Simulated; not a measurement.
Reactions of CH6ClNSi (`NC[SiH2]Cl`).

Program: an electronic-structure code. Geometries: PBE0-D4/def2-TZVP. ΔE: electronic, gas phase. CBS: MP2 limit from def2 TZ/QZ plus the TZ coupled-cluster correction, frozen cores. This one scheme is used for every species. def2 core potentials past Kr. For Ge, In outer-core shells are correlated without core-valence functions, which leaves a few kJ/mol of doubt a bond. Scalar relativity is left out up to krypton. Each species was taken in one conformer, which may not be the lowest.

```tsv
reaction	HF/CBS(def2) (eV)	CCSD(T)/CBS(def2) (eV)
`NC[SiH2]Cl` + `O=CO` → `O=COC[SiH2]Cl` + NH₃	0.14	0.09
`NC[SiH2]Cl` + `C=[CH][In]([F])[F]` → `C=C[SiH2]CN` + `[F][In]([F])[Cl]`	-0.04	0.11
`NC[SiH2]Cl` + `C#C[SiH2][SiH2]C` → `C[SiH2][SiH2]Cl` + `C#C[SiH2]CN`	0.05	0.06
`NC[SiH2]Cl` + H₂S → `NCS` + `[SiH3]Cl`	0.40	0.48
`NC[SiH2]Cl` + `CO[SiH](F)S` → `CO[SiH](F)S[SiH2]Cl` + CH₃NH₂	-0.73	-0.78
`NC[SiH2]Cl` + `C[S][GeH3]` → `Cl[SiH2][S][GeH3]` + `CCN`	-0.93	-0.94
`NC[SiH2]Cl` + `CC(C)[CH2][AlH2]` → `NC[SiH2][AlH2]` + `CC(C)CCl`	1.57	1.52
`NC[SiH2]Cl` + `OB[NH][AlH2]` → `NC[SiH2][NH][AlH2]` + `OBCl`	0.56	0.54
`NC[SiH2]Cl` + `[SiH3]OP` → `P[SiH2]Cl` + `NCO[SiH3]`	0.27	0.16
`NC[SiH2]Cl` + `CCS[SiH3]` → `NC[SiH2]S[SiH3]` + `CCCl`	0.54	0.43
```

Largest T1 diagnostic: 0.016, for `O=CO`.

Wall-clock times of runs on species here (3 to 16 atoms): PBE0-D4/def2-TZVP relaxation (31 runs), 0.6 s to 3.1 min each on 2 to 4 threads, plus one NVIDIA H100 GPU for 2 of the runs; PBE0-D4/def2-TZVP vibrational analysis (25 runs), 2.9 s to 8.3 min each on 2 to 4 threads. They ran on various AMD EPYC, Arm Neoverse and Intel Xeon processors (where recorded). Some hosts and some GPUs were shared, and the program was a development build.
